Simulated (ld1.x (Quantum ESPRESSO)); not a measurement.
**Scattering properties, PAW potential for Pu (Z = 94)**

```json
{
  "Element": "Pu (Z = 94)",
  "Generator": "ld1.x (Quantum ESPRESSO) 7.5",
  "Type": "PAW",
  "Functional": "PBEsol",
  "Relativity": "fully relativistic",
  "Frozen core": "[Xe] 4f14 5d10 6s2",
  "Valence charge": "14",
  "Reference configuration": "5f6 6p6 6d0 7s0 7p0 (charge +2)",
  "Partial waves": "7s (bound, empty): rcut 2.35, rcutus 2.75 bohr; 7s channel at 0.05 Ry: rcut 2.35, rcutus 2.75 bohr; 6p (bound): rcut 2.85, rcutus 3.15 bohr; 7p (bound, empty): rcut 2.85, rcutus 3.15 bohr; 6d (bound, empty): rcut 2.55, rcutus 3.30 bohr; 6d channel at 1.65 Ry: rcut 2.55, rcutus 3.30 bohr; 5f (bound): rcut 1.30, rcutus 1.40 bohr; 5f channel at 1.15 Ry: rcut 1.30, rcutus 1.40 bohr",
  "Local potential": "all-electron potential smoothed inside 1.80 bohr (lloc = -1)",
  "Core correction": "Bessel-smoothed model core inside 0.90 bohr",
  "Augmentation charge": "PSQ, inside the norm-conserving radii"
}
```

Open shells are filled in proportion to 2j + 1 (rel_dist='average').

The phase is arctan(r·u′/u) with u = r·R(r), unwrapped; energies in Ry, scanned from -5 to 5 Ry. A pole is an energy at which the radial function vanishes at the test radius. The pseudo phase is shifted by a multiple of π to meet the all-electron one at the reference energy, and phase errors are pseudo minus all-electron; the curves can meet again beyond the range given. Levels narrower than the energy grid can be missing from the lists of poles.

| channel | radius (bohr) | reference energy (Ry) | poles, all-electron | poles, pseudo | unbroken range about the reference energy with phases within 0.05 rad | phase error 1 Ry above the reference energy (rad) |
| --- | --- | --- | --- | --- | --- | --- |
| p1/2 | 3.58 | -0.78 | -3.16, 0.89 | -3.16, 0.66, 2.94 | below 0.8 | -0.019 |
| p3/2 | 3.58 | -0.68 | -2.38, 1.54 | -2.41, 0.76 | -2.1 to -0.4 | -0.119 |
| d3/2 | 3.58 | -0.99 | -0.60, 3.27 | -0.60, 3.05 | below 3.5 | -0.005 |
| d5/2 | 3.58 | -0.94 | -0.49, 3.44 | -0.50, 3.15 | below 3.5 | -0.004 |
| f5/2 | 3.58 | -1.15 | -1.12, 1.73 | -1.12, 1.73 | the whole range | +0.000 |
| f7/2 | 3.58 | -1.08 | -1.04, 1.77 | -1.04, 1.77 | the whole range | +0.000 |

The ghost test of this file was not conclusive.

Phases in the p3/2 channel:

```csv
E (Ry),all-electron,pseudo
-5.00,1.424,1.427
-4.48,1.412,1.416
-3.96,1.395,1.402
-3.44,1.368,1.382
-2.92,1.307,1.343
-2.40,-1.528,-1.817
-1.88,-1.787,-1.817
-1.36,-1.893,-1.909
-0.84,-2.121,-2.124
-0.32,-3.179,-3.263
0.20,-4.332,-4.455
0.72,-4.576,-4.700
1.24,-4.674,-4.846
1.76,-4.736,-5.074
2.28,-4.789,-6.109
2.80,-4.852,-7.389
3.32,-4.959,-7.629
3.84,-5.288,-7.719
4.36,-6.952,-7.768
4.88,-7.568,-7.800
```

Cost: the calculation behind this took 2.5 s on one thread (processor not recorded).
